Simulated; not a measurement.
All-electron atom: Rf7+ in [Rn] 5f11 (the NIST ground configuration).

Method: scalar-relativistic Kohn-Sham, SCAN, spin-polarised, spherical densities, finite nucleus; open shells are filled with parallel spins first (spin-orbit coupling, left out, can overturn this in heavy ions); meta-GGA in the generalised Kohn-Sham scheme; Fermi nuclear charge, rms radius 5.95 fm (estimated from 0.836 A^(1/3) + 0.57 fm); computed with a radial shooting solver on a logarithmic mesh with Libxc functionals.

Energy parts (eV):
| part | energy |
|---|---|
| total | -1046396.81 |
| kinetic | 1308975.19 |
| electron-nucleus | -2710777.98 |
| Hartree | 371456.66 |
| exchange-correlation | -16050.69 |

Orbitals (lengths in bohr, moments of r in powers of bohr; <r^-3> diverges for s and p1/2):
orbital  occ.  eigenvalue (eV)  <r^-3>
1s up       1        -157907.5       -
1s down     1        -157907.5       -
2s up       1        -31158.29       -
2s down     1        -31158.24       -
2p up       3        -24568.32   81720
2p down     3        -24568.28   81720
3s up       1        -8262.978       -
3s down     1        -8262.486       -
3p up       3        -6477.421   20850
3p down     3        -6476.829   20850
3d up       5        -5213.086    2026
3d down     5        -5212.528    2026
4s up       1        -2339.078       -
4s down     1        -2338.664       -
4p up       3        -1757.731    5847
4p down     3        -1757.383    5845
4d up       5        -1273.577   530.8
4d down     5        -1273.142   530.7
4f up       7        -798.4754   123.3
4f down     7        -797.7647   123.3
5s up       1        -635.8802       -
5s down     1        -633.4440       -
5p up       3        -447.4726    1559
5p down     3        -444.4089    1566
5d up       5        -276.6993   123.2
5d down     5        -273.5755   123.3
5f up       7        -118.3692   18.83
5f down     4        -115.7649   18.64
6s up       1        -172.3685       -
6s down     1        -171.5475       -
6p up       3        -123.2166   299.6
6p down     3        -122.6872   298.7

The highest occupied level is 5f down at -115.76 eV. The spin density at the nucleus is -22.3 e/bohr^3 (1s 0.2, 2s -6.9, 3s -27.9, 4s 30.6, 5s -134.2, 6s 116.0). For comparison, the ionisation energy in NIST's Atomic Spectra Database is 119 eV (theoretical). In exact Kohn-Sham theory the highest level is minus the ionisation energy, but local and semilocal functionals leave it too shallow, through self-interaction and a potential that decays too fast; potentials with the right tail come closer. Spin moment in Bohr magnetons: 3. The electron density at the nucleus is 1.95e+07 e/bohr^3 (large components only). Summed over all electrons, <r^2> = 35.55 bohr^2, which gives a Langevin (diamagnetic) susceptibility term of -28.2 x 10^-6 cm^3/mol.

The run behind this took 0.32 s on one thread (processor not recorded).
